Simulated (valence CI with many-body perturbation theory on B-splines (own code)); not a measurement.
The numbers below are computed, except where a source is named.
## Db54+: magnetic and hyperfine properties of the levels

Method: valence CI with perturbative core correlation (CI+MBPT): five valence electrons over a frozen Dirac-Fock core [Kr] 4d10, radial functions for each j: 7 s, 7 p, 7 d, 7 f, 4 g, 2 h, with the one-electron correlation potential Σ1 (screened to all orders), the two-electron term Σ2, the three-electron term Σ3, Breit, model QED; selected single and double excitations, second order for the rest, scaled by the run's own slope (own B-spline code, finite nucleus).

No measured spectrum was set against this ion. As an estimate, large intervals hold to a few tenths of a per cent, small ones and those within an open d or f shell to about a per cent. Among the levels kept, up to 480 cm⁻¹ of a level comes from second order outside the variational space, and about a tenth of that is noise between levels of different J, which matters for small intervals. Only levels of the ground parity were solved; by the run's estimate the other parity begins above the list, which can be wrong where configurations are misplaced. The start configuration was taken from a lighter ion of the sequence.

A/g_I is the dipole constant over the nuclear g factor μ/I (μ in nuclear magnetons, uniformly magnetised nucleus), B/Q the quadrupole constant per barn. Both hold the static response of the core; the bare values leave it out. Large factors of s and p1/2 electrons are usually good to 5 to 10 %; those of open d and f shells near neutrality can be off by tens of per cent, and small factors of p3/2, d and f electrons come from cancelling terms and can be off by a factor of two or in sign, in half-filled shells by more. B is blank for J = 1/2, where it vanishes, and for nearly pure S terms. Energies count from the lowest level.

Levels are named by their leading jj configuration (3d3/2^4 stands for four electrons in 3d with j = 3/2), which in mixed levels can hold well under half, so a name can repeat and another be missing. Letters in brackets count levels of one name in rising energy.

```csv
Level,E (cm⁻¹),g,A/g_I (MHz),A/g_I bare,B/Q (MHz/b),B/Q bare
(4f5/2^5) J=5/2,0,0.767,22700,22000,-23400,-21300
(4f5/2^4 4f7/2) J=7/2 [a],203540,0.980,15400,15700,-19400,-17700
(4f5/2^4 4f7/2) J=5/2 [a],216550,0.907,18500,18500,-14000,-12500
(4f5/2^4 4f7/2) J=3/2 [a],224610,0.832,22100,21900,-7030,-6170
(4f5/2^4 4f7/2) J=1/2,243110,-0.027,50900,46700,,
(4f5/2^4 4f7/2) J=15/2,249460,0.987,16200,16700,5730,4580
(4f5/2^4 4f7/2) J=9/2 [a],258630,1.000,15500,15900,-8020,-7450
(4f5/2^4 4f7/2) J=11/2 [a],271560,0.994,15900,16400,-662,-829
(4f5/2^4 4f7/2) J=13/2,277600,0.986,16300,16700,-1130,-1380
(4f5/2^4 4f7/2) J=7/2 [b],294100,1.051,14000,14700,1620,1400
(4f5/2^4 4f7/2) J=9/2 [b],318500,1.057,14100,14900,16000,14400
(4f5/2^4 4f7/2) J=5/2 [b],336340,1.220,8730,10300,4090,3530
(4f5/2^4 4f7/2) J=11/2 [b],348550,1.083,13700,14700,31000,27700
(4f5/2^4 4f7/2) J=3/2 [b],357800,1.467,-440,2190,13400,12000
(4f5/2^3 4f7/2^2) J=9/2 [a],439340,1.039,13000,13500,-15400,-14000
(4f5/2^3 4f7/2^2) J=5/2 [a],449860,0.916,18600,18700,-15600,-14000
(4f5/2^4 4f7/2) J=7/2 [c],454780,1.237,8610,10400,33200,29700
(4f5/2^3 4f7/2^2) J=15/2 [a],458430,1.051,14100,14800,-3250,-3370
(4f5/2^3 4f7/2^2) J=7/2 [a],462150,1.062,12000,12500,218,198
(4f5/2^3 4f7/2^2) J=3/2 [a],462570,0.770,22800,22100,398,251
(4f5/2^3 4f7/2^2) J=11/2 [a],463660,1.043,13600,14200,-10500,-9630
(4f5/2^3 4f7/2^2) J=1/2,466500,0.182,48200,45700,,
(4f5/2^3 4f7/2^2) J=13/2 [a],470910,1.045,14000,14700,-7510,-7000
(4f5/2^3 4f7/2^2) J=17/2 [a],475370,1.016,14900,15400,14500,12700
(4f5/2^3 4f7/2^2) J=5/2 [b],488490,1.160,8780,9760,1490,1420
(4f5/2^3 4f7/2^2) J=7/2 [b],494630,0.978,16900,17400,-2250,-2040
(4f5/2^3 4f7/2^2) J=9/2 [b],498610,1.079,12500,13300,13000,11500
(4f5/2^3 4f7/2^2) J=15/2 [b],505260,1.002,15300,15700,2810,2490
(4f5/2^3 4f7/2^2) J=19/2,507620,1.024,14800,15400,22500,19900
(4f5/2^3 4f7/2^2) J=21/2,508050,1.026,14900,15600,29900,26500
(4f5/2^3 4f7/2^2) J=3/2 [b],508870,1.586,-7880,-5290,9540,8500
(4f5/2^3 4f7/2^2) J=9/2 [c],509640,1.034,14400,15000,-727,-709
(4f5/2^3 4f7/2^2) J=17/2 [b],514670,0.995,15900,16400,-289,-247
(4f5/2^3 4f7/2^2) J=11/2 [b],515540,1.006,15600,16200,-1480,-1410
(4f5/2^3 4f7/2^2) J=13/2 [b],516540,1.000,16100,16600,90.1,40.8
(4f5/2^3 4f7/2^2) J=13/2 [c],522600,1.010,15000,15500,531,478
(4f5/2^3 4f7/2^2) J=9/2 [d],532010,1.044,14500,15200,2150,1850
(4f5/2^3 4f7/2^2) J=11/2 [c],532060,1.122,11200,12200,26100,23300
(4f5/2^3 4f7/2^2) J=5/2 [c],536830,0.847,21200,21000,11100,9900
(4f5/2^3 4f7/2^2) J=15/2 [c],548060,1.062,13500,14300,8800,7510
```

Cost: the run behind this took 8 min on one thread of Intel Xeon at 2.3 GHz. The host was shared, so the time is rough.
